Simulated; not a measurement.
Neutral thorium inside a hard spherical wall (all orbitals vanish at R), configuration held at [Rn] 6d2 7s2 and not refilled when levels cross. Method: scalar-relativistic Kohn-Sham, LDA (Slater exchange, Perdew-Wang correlation), spin-polarised, spherical densities, point nucleus; open shells are filled with parallel spins first (spin-orbit coupling, left out, can overturn this in heavy ions); computed with a radial shooting solver on a logarithmic mesh with Libxc functionals. Eigenvalues in eV for spin up, with the zero of energy where the potential of the charges vanishes at infinity; a dash marks a level that is unbound or too diffuse for the functional's potential to be trusted. A positive occupied level is held by the wall or, in an anion where self-interaction has pushed it up, behind a barrier. The pressure on the wall is -dE/dV.

R (bohr)  E (hartree)  kinetic (hartree)    e(6s)    e(6p)   e(7s)   e(6d)  e(7p, empty)  e(7d, empty)  pressure (GPa)
free      -26434.2705          30840.785  -46.266  -23.691  -4.819  -3.516        -1.450             -               0
20        -26434.2705          30840.785  -46.266  -23.691  -4.819  -3.516        -1.450         0.662        < 0.0001
15        -26434.2705          30840.785  -46.264  -23.689  -4.818  -3.515        -1.441         1.061        0.000113
12        -26434.2703          30840.788  -46.243  -23.668  -4.802  -3.497        -1.374         1.737         0.00467
5         -26433.8336          30842.918  -40.877  -18.707   2.151   1.728        10.289        25.015            46.1
3.5       -26431.3652          30853.173  -30.053   -8.100  27.873  16.534        45.839        74.426             802
2         -26394.5339          30978.743   44.257   84.796  256.75  144.35        311.87        381.49           50200

Time and hardware: 7 timed runs behind this took 0.33 to 0.44 s of wall time each (median 0.37 s), on one thread of Intel Xeon Platinum 8375C. The hosts were shared with other jobs.
